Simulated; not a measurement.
Values are calculated unless marked as measured or tabulated.
C IV, configuration 2s1 3d2 (not the ground configuration).

Code: a radial shooting solver on a logarithmic mesh with Libxc functionals. Model: scalar-relativistic Kohn-Sham, PBE, spin-polarised, spherical densities, point nucleus; open shells are filled with parallel spins first.

Energy parts (eV):
part                    energy
total                 -194.814
kinetic                194.218
electron-nucleus      -423.005
Hartree                 64.929
exchange-correlation   -30.956

Orbitals (lengths in bohr, moments of r in powers of bohr):
| orbital | occ. | eigenvalue (eV) | <r> | <r^2> |
|---|---|---|---|---|
| 2s up | 1 | -88.0381 | 1.023 | 1.225 |
| 3d up | 2 | -25.4552 | 2.091 | 5.082 |

The highest occupied level is 3d up at -25.455 eV. Summed over all electrons, <r^2> = 11.39 bohr^2, which gives a Langevin (diamagnetic) susceptibility term of -9.02 x 10^-6 cm^3/mol. The density falls to 0.001 e/bohr^3 at r = 3.64 bohr. Spin moment in Bohr magnetons: 3.

Run time: the run behind this took 0.05 s (wall time) on one thread (processor not recorded).
